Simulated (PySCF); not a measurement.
Input of a run (PBE0-D3(BJ)/def2-SVP geometry optimisation, gas phase, def2 core potentials past Kr (PySCF 2.14.0)), started from GFN1-xTB:
```
{"job": {"xc": "PBE0", "basis": "def2-SVP", "d3": "d3bj", "grid": 1, "maxiter": 40, "shake": 0.03, "kind": "geom"}, "charge": 0, "multiplicity": 2}
Ta     0.271900    -0.069440     0.009130
C     -1.681850     0.218340     1.398860
C     -0.739320     1.157390     1.768340
C      0.515670     0.432320     2.301590
C      0.109090    -0.960620     2.176150
C     -1.174300    -1.057300     1.627530
H     -2.633210     0.467030     1.061220
H     -0.750680     2.255900     1.821240
H      1.310770     0.864300     2.796180
H      0.745830    -1.762360     2.558590
H     -1.727730    -2.006730     1.506670
C     -1.349350     0.897000    -1.579120
C     -1.710210    -0.456310    -1.462920
C     -0.537170    -1.196740    -1.831870
C      0.450390    -0.289940    -2.313150
C     -0.082570     1.070400    -2.131950
H     -2.057980     1.732240    -1.408840
H     -2.588400    -0.902370    -1.085840
H     -0.413810    -2.304240    -1.936650
H      1.350600    -0.470060    -2.736400
H      0.347240     1.960400    -2.462280
N      1.725600     1.309380     0.026560
H      1.649970     2.356790     0.315570
H      2.563630     1.242790    -0.445390
N      1.847910    -1.277710    -0.053430
H      2.628440    -1.002540     0.424540
H      1.776980    -2.253550    -0.323910
```

Output (energies in Eh, forces in Eh/bohr):
```
step   0  E = -555.08167066  max force = 0.128432
step   1  E = -555.13447686  max force = 0.031380
step   2  E = -555.14134464  max force = 0.015576
step   3  E = -555.14437243  max force = 0.007410
step   4  E = -555.14528854  max force = 0.004672
step   5  E = -555.14547219  max force = 0.004167
step   6  E = -555.14567035  max force = 0.004525
step   7  E = -555.14582395  max force = 0.003764
step   8  E = -555.14597645  max force = 0.001840
step   9  E = -555.14606956  max force = 0.000923
step  10  E = -555.14611483  max force = 0.001354
step  11  E = -555.14613268  max force = 0.001393
step  12  E = -555.14614189  max force = 0.001186
step  13  E = -555.14614732  max force = 0.000905
step  14  E = -555.14615035  max force = 0.000559
step  15  E = -555.14615058  max force = 0.000510
step  16  E = -555.14615281  max force = 0.000318
optimisation converged
```

Q: Summarise the run.

A: The energy falls by 169.3 kJ/mol over 17 energy and gradient evaluations, the largest force component goes from 0.1284 to 3.2e-04 Eh/bohr, and the atoms move by 0.116 Å rms after alignment. The bond that changes most is Ta1–C5 (ends: tantalum bonded to 10 C and 2 N; carbon bonded to 2 C, Ta and H), which lengthens by 0.170 Å. Bonds longer at the end by more than 0.005 Å: 23 of 36; shorter: 11. Among the angles that change most is Ta1–C4–H9, from 129.4° to 116.4°. Among the dihedrals that turn most is Ta1–C3–C4–H9, from 126° to 109°. The energy never rose by more than 1e-6 Eh on the way. The first step brought 82 % of the lowering.

Q: What are the final bond lengths?

A: Ta1–C2 2.456 Å, Ta1–C3 2.433 Å, Ta1–C4 2.482 Å, Ta1–C5 2.519 Å, Ta1–C6 2.491 Å, Ta1–C12 2.528 Å, Ta1–C13 2.491 Å, Ta1–C14 2.426 Å, Ta1–C15 2.439 Å, Ta1–C16 2.506 Å, Ta1–N22 2.031 Å, Ta1–N25 2.032 Å, C2–C3 1.417 Å, C2–C6 1.422 Å, C2–H7 1.088 Å, C3–C4 1.425 Å, C3–H8 1.089 Å, C4–C5 1.406 Å, C4–H9 1.087 Å, C5–C6 1.417 Å, C5–H10 1.087 Å, C6–H11 1.089 Å, C12–C13 1.420 Å, C12–C16 1.412 Å, C12–H17 1.089 Å, C13–C14 1.415 Å, C13–H18 1.088 Å, C14–C15 1.426 Å, C14–H19 1.089 Å, C15–C16 1.412 Å. Numbering counts from 1 in the input's order; the species is TaCp2(NH2)2 (`[NH2][Ta+2]12345678([NH2])(<-[cH]9[cH]->1[cH]->2[cH-]->3[cH]->49)<-[cH]1[cH]->5[cH]->6[cH-]->7[cH]->81`) [radical].

The run used 270 basis functions and 123 SCF cycles in all.

No PBE0-D3(BJ)/def2-SVP frequencies stand behind this structure, so it isn't proved a minimum. ⟨S²⟩ = 0.754 (exact for a doublet: 0.75).

The PBE0-D3(BJ)/def2-SVP geometry optimisation behind this (27 atoms in its input) took 91 min on one thread of Intel Xeon at 2.5 GHz, with a peak memory of 2 GiB. The host was shared with other jobs.
